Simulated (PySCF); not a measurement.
Species: C6H14Ge.
SMILES with atom numbers: `[CH3:1][CH:2]([CH3:3])[GeH:4]1[CH2:5][CH2:6][CH2:7]1`

Definitions: NICS(0) = −σiso at the ring centroid; NICS(1) = −σiso and NICS(1)zz = −σzz at ±1 Å along the ring normal z. Level: GIAO PBE0/pcSseg-1 (PySCF, non-relativistic, gas phase) on the PBE0-D3(BJ)/def2-SVP geometry, one conformer. Spin–orbit coupling is left out although an atom past zinc is present.

Ring bond lengths (Å), with Mayer bond orders in brackets: Ge4–C5 1.981 (0.97), C5–C6 1.549 (0.98), C6–C7 1.549 (0.99), C7–Ge4 1.981 (0.97).

**Question.** What do the NICS probes read (ppm)?

**Answer.** 
| ring | type | NICS(0) | NICS(1), two faces | NICS(1)zz, two faces | rms pucker (Å) | centre to ring atoms, mean (Å) |
| --- | --- | --- | --- | --- | --- | --- |
| Ge4–C5–C6–C7 | 4-membered ring with Ge; formal bonds all single | -1.1 | -1.0 / -1.5 | 4.4 / 5.1 | 0.13 | 1.24 |

**Question.** What can be read from them?

**Answer.** 
- Ge4–C5–C6–C7: mean NICS(1)zz 4.8 ppm, deshielded. Ge4, C5, C6, C7 have four or more neighbours; no verdict on aromaticity is drawn.

**Question.** At the first NICS(1) probe listed for ring Ge4–C5–C6–C7, 1 Å off the ring, how large is the induced field along the normal in 9.4 T applied along it?

**Answer.** NICSzz × B0 = 4.4 ppm × 9.4 T = 41 μT, along the applied field.

**Question.** List the ring angles and the Hirshfeld charges of the ring atoms.

**Answer.** 
- Ge4–C5–C6–C7: Ge4 75.3° (+0.363 e), C5 88.1° (-0.159 e), C6 102.7° (-0.075 e), C7 88.1° (-0.160 e); sum 354.2° against 360° for a flat convex ring.

**Question.** How shielded are the nuclei of the rings and their hydrogens (means over atoms taken as equivalent)?

**Answer.** 
| atoms | environment | σ isotropic (ppm) | principal values of the symmetric part, first atom (ppm) |
| --- | --- | --- | --- |
| Ge4 | germanium bonded to 3 C and H | 1334.6 | 1226.4, 1355.2, 1422.2 |
| C5 (×2) | sp3 carbon bound to germanium | 168.9 | 137.4, 173.1, 191.4 |
| C6 | four-membered-ring carbon | 160.5 | 138.4, 169.1, 173.9 |
| H on Ge4 | Ge–H hydrogen | 26.37 | 20.2, 22.5, 36.5 |
| H on C5 (×2) | methylene hydrogen | 29.68 | 25.8, 28.7, 34.5 |
| H on C5 (×2) | methylene hydrogen | 30.02 | 25.3, 26.4, 38.2 |
| H on C6 | methylene hydrogen | 29.06 | 25.1, 27.0, 35.1 |
| H on C6 | methylene hydrogen | 29.18 | 23.9, 26.3, 37.4 |

**Question.** How do the values depend on the level or the medium?

**Answer.** 
| level | NICS(0), Ge4–C5–C6–C7 | mean NICS(1)zz, Ge4–C5–C6–C7 |
| --- | --- | --- |
| PBE0/pcSseg-1, gas | -1.1 | 4.8 |
| mPW1PW91/pcSseg-1, gas | -1.1 | 4.7 |

The geometry is the same throughout.

On one thread, x86-64 server, shared host, this took 54 s. This is the whole shielding run at PBE0/pcSseg-1, SCF included.

The values belong to the conformer `[CH3:1][CH:2]([CH3:3])[GeH:4]1[CH2:5][CH2:6][CH2:7]1`: C1–C2–Ge4–C5 164°.
